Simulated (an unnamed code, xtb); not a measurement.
One start relaxed at several levels (xtb for GFN2-xTB, else the unnamed code in def2-TZVP with def2 ECPs; the unnamed code runs restricted): ReO2Cl3, start shape: square pyramidal, Cl at the apex, trans Cl/O, Cl/O.

```xyz
6

Re     0.0591    -0.1558    -0.0370
Cl     0.8294     1.4771     1.6817
Cl    -0.2297     1.2985    -2.0409
Cl    -2.4164    -0.0752     0.2442
O      0.0348    -1.8025     0.9581
O      1.7228    -0.7421    -0.8059
```
Charge 0, spin multiplicity 1.

The start has about Cs symmetry, which a relaxation tends to keep; saddle points are then followed down their imaginary modes, and whether a run stops on one can hang on numerical noise. Bonds are judged by distance (1.2 times the sum of covalent radii, 1.32 for bridging hydrogen, 1.5 where pieces are held stiffly; atoms across a flat four-ring of two O, N, S or halogen bridges, and doubly bridged s-block atoms, are not joined).

```csv
level,first stationary point,lowering from it (kcal/mol),final structure,point group,Cl–Re bonds (Å),O–Re bonds (Å),lowest mode (cm⁻¹),"rough cost (core-s, shared machine)"
GFN2-xTB,"first-order saddle, 87i cm⁻¹",7.5,"same bonds, trigonal bipyramidal, trans Cl/Cl",C2v,2.209 to 2.284,1.670,49,-
PBE0-D3(BJ),___,___,___,C2v,___,___,42,1000
```

Question: Estimate the withheld PBE0-D3(BJ) entries.

Answer: 
- PBE0-D3(BJ), first stationary point: first-order saddle, 105i cm⁻¹
- PBE0-D3(BJ), lowering from it (kcal/mol): 16.3
- PBE0-D3(BJ), final structure: same bonds, distorted trigonal bipyramidal, trans Cl/Cl
- PBE0-D3(BJ), Cl–Re bonds (Å): 2.290 to 2.310
- PBE0-D3(BJ), O–Re bonds (Å): 1.676

Spin–orbit coupling is left out, which matters for heavy atoms.
GFN2-xTB: Another start of this set ends 2.31 kcal/mol lower at this level (five-coordinate with largest angles of 141° and 141°, with a new O–O bond of 1.33 Å, making a side-on O2 ligand; Cs).
